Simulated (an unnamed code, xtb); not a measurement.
## Isomers of C4H7BN2 in order of energy

12 gas-phase structures of C4H7BN2, from a drawn sample of its isomers (lower ones may exist). Each was relaxed with GFN2-xTB:

A. `Bn1ccnc1C`, a singlet
B. `Bc1cncn1C`, a singlet
C. `Bc1cnc(C)[nH]1`, a singlet
D. `Bc1nc[nH]c1C`, a singlet
E. `Bc1cn(C)cn1`, a singlet
F. `Bc1nc(C)c[nH]1`, a singlet
G. `Bc1ncc(C)[nH]1`, a singlet
H. `Bc1[nH]cnc1C`, a singlet
I. `Bc1c[nH]c(C)n1`, a singlet
J. `Bn1cnc(C)c1`, a singlet
K. `Bc1nccn1C`, a singlet
L. `Bn1cncc1C`, a singlet

Estimate their order in r2SCAN-D4/def2-SVP energy at these geometries, lowest first.

Calculated order at r2SCAN-D4/def2-SVP: A (0.0), J (1.6), L (4.7), C (38.1), H (43.7), G (59.5), F (60.8), I (64.5), D (71.8), B (76.3), K (94.9), E (102.0) kJ/mol. Less than 1 kcal/mol parts A and J; J and L; G and F; F and I, so the order within those pairs means little.

Energies above the lowest of each column, in kJ/mol; the last columns are at PBE0-D3(BJ)/def2-SVP geometries and were run for some of them only (a dash: not run or not comparable):

| structure | GFN2-xTB | HF/STO-3G | r2SCAN-D4/def2-SVP | PBE0-D3(BJ)/def2-SVP | CCSD(T)/def2-SVP + ΔMP2/def2-TZVPP |
| --- | --- | --- | --- | --- | --- |
| A | 0.0 | 0.0 | 0.0 | 0.0 | 0.0 |
| J | 2.6 | 3.8 | 1.6 | 1.0 | 1.3 |
| L | 3.8 | 3.3 | 4.7 | 3.7 | 4.3 |
| C | 73.5 | 90.4 | 38.1 | 39.9 | 52.9 |
| H | 77.9 | 100.1 | 43.7 | 43.2 | 55.6 |
| G | 87.2 | 103.9 | 59.5 | 62.3 | 75.4 |
| F | 91.1 | 111.6 | 60.8 | – | – |
| I | 96.1 | 106.2 | 64.5 | – | – |
| D | 98.7 | 110.9 | 71.8 | – | – |
| B | 78.8 | 115.7 | 76.3 | – | – |
| K | 90.7 | 126.3 | 94.9 | – | – |
| E | 98.0 | 127.0 | 102.0 | – | – |

Every level run on A puts it lowest or level with the lowest. Flexible structures stand in one conformer each, not always the lowest. Frequencies (GFN2-xTB) were run for A, C, G, H, J, L alone. ΔMP2 is the change of the MP2 energy from the smaller to the larger basis.

Over these structures GFN2-xTB departs from r2SCAN-D4/def2-SVP by 16.0 kJ/mol on average once a common shift is removed. The r2SCAN-D4/def2-SVP energy: about 1.8 s on a shared host (unnamed code, xtb 6.7.1).

Hardware used for the timed runs behind this: 2 threads of Intel Xeon 6975P-C (Granite Rapids). The machines were shared with other jobs. The unnamed code was a development build.
